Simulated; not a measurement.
Th10+, configuration [Hg]. Calculated with a radial shooting solver on a logarithmic mesh with Libxc functionals: Dirac Kohn-Sham, relativistic LDA (MacDonald-Vosko exchange, VWN5 correlation), spin-unpolarised, spherical densities, finite nucleus; Fermi nuclear charge, rms radius 5.7848 fm.

Normalised radial functions P(r) = r R(r) (large component), r in bohr:

r            5p1/2    5d5/2    6s1/2
0.0007413   0.0167   0.0000   0.0565
0.001142    0.0250   0.0000   0.0750
0.001773    0.0384   0.0001   0.0973
0.002731    0.0596   0.0002   0.1204
0.004207    0.0943   0.0008   0.1385
0.006479    0.1497   0.0026   0.1394
0.009981    0.2321   0.0083   0.1039
0.01537     0.3343   0.0252   0.0134
0.02387     0.4074   0.0713  -0.1243
0.03677     0.3252   0.1737  -0.2140
0.05664    -0.0386   0.3435  -0.0999
0.08724    -0.5063   0.4727   0.2086
0.1344     -0.3697   0.2624   0.2416
0.2086      0.5683  -0.3926  -0.2772
0.3214      0.5886  -0.6317  -0.2662
0.495      -0.8637   0.2769   0.5297
0.7625     -1.3508   1.1846   0.1705
1.175      -0.5196   0.8838  -0.9520
1.824      -0.0507   0.2157  -0.7272
2.809      -0.0008   0.0129  -0.1137
4.327      0.0000   0.0001  -0.0024

5p1/2: eigenvalue -351.55 eV, 3 radial nodes at r = 0.0547, 0.163, 0.390 bohr, <r> = 0.726 bohr, 90 % of the charge inside 1.03 bohr. 5d5/2: eigenvalue -213.20 eV, 2 radial nodes at r = 0.163, 0.449 bohr, <r> = 0.920 bohr, 90 % of the charge inside 1.33 bohr. 6s1/2: eigenvalue -161.34 eV, 5 radial nodes at r = 0.0161, 0.0659, 0.169, 0.373, 0.810 bohr, <r> = 1.41 bohr, 90 % of the charge inside 1.96 bohr.

Cost: the calculation behind this took 0.17 s on one thread (processor not recorded).
